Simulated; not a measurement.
All-electron atom: the lutetium ion Lu4+ in [Xe] 4f13.

All-electron calculation, scalar-relativistic Kohn-Sham, exchange-only PBE, spin-polarised, spherical densities, point nucleus; open shells are filled with parallel spins first (spin-orbit coupling, left out, can overturn this in heavy ions). Program: a radial shooting solver on a logarithmic mesh with Libxc functionals.

Energy parts (hartree):
part                   energy
total             -14556.0895
kinetic            15912.1872
electron-nucleus  -35761.8768
Hartree             5588.0797
exchange            -294.4795

Orbitals (lengths in bohr, moments of r in powers of bohr; <r^-3> diverges for s and p1/2):
| orbital | occ. | eigenvalue (hartree) | <r^-3> | <r> |
|---|---|---|---|---|
| 1s up | 1 | -2326.062 | - | 0.01932 |
| 1s down | 1 | -2326.062 | - | 0.01932 |
| 2s up | 1 | -397.4123 | - | 0.08183 |
| 2s down | 1 | -397.4118 | - | 0.08183 |
| 2p up | 3 | -349.7988 | 16860 | 0.07292 |
| 2p down | 3 | -349.7984 | 16860 | 0.07292 |
| 3s up | 1 | -91.44648 | - | 0.2126 |
| 3s down | 1 | -91.42707 | - | 0.2126 |
| 3p up | 3 | -77.16239 | 3698 | 0.2123 |
| 3p down | 3 | -77.14291 | 3699 | 0.2123 |
| 3d up | 5 | -60.02224 | 483.3 | 0.1925 |
| 3d down | 5 | -60.00742 | 483.5 | 0.1925 |
| 4s up | 1 | -19.62396 | - | 0.4774 |
| 4s down | 1 | -19.58492 | - | 0.4775 |
| 4p up | 3 | -14.93144 | 846.6 | 0.5071 |
| 4p down | 3 | -14.89325 | 846.1 | 0.5071 |
| 4d up | 5 | -8.81374 | 93.76 | 0.5456 |
| 4d down | 5 | -8.77636 | 93.67 | 0.5458 |
| 5s up | 1 | -3.83939 | - | 1.143 |
| 5s down | 1 | -3.82235 | - | 1.145 |
| 5p up | 3 | -2.69924 | 119.3 | 1.326 |
| 5p down | 3 | -2.68702 | 118.3 | 1.329 |
| 4f up | 7 | -2.07648 | 14.68 | 0.6823 |
| 4f down | 6 | -2.04211 | 14.61 | 0.6855 |

The highest occupied level is 4f down at -55.569 eV. The density falls to 0.001 e/bohr^3 at r = 2.92 bohr. For comparison, the ionisation energy in NIST's Atomic Spectra Database is 66.8 eV (semi-empirical). In exact Kohn-Sham theory the highest level is minus the ionisation energy, but local and semilocal functionals leave it too shallow, through self-interaction and a potential that decays too fast; potentials with the right tail come closer. Summed over all electrons, <r^2> = 29.28 bohr^2, which gives a Langevin (diamagnetic) susceptibility term of -23.2 x 10^-6 cm^3/mol. Spin moment in Bohr magnetons: 1.

Cost: the calculation behind this took 0.29 s on one thread (processor not recorded).
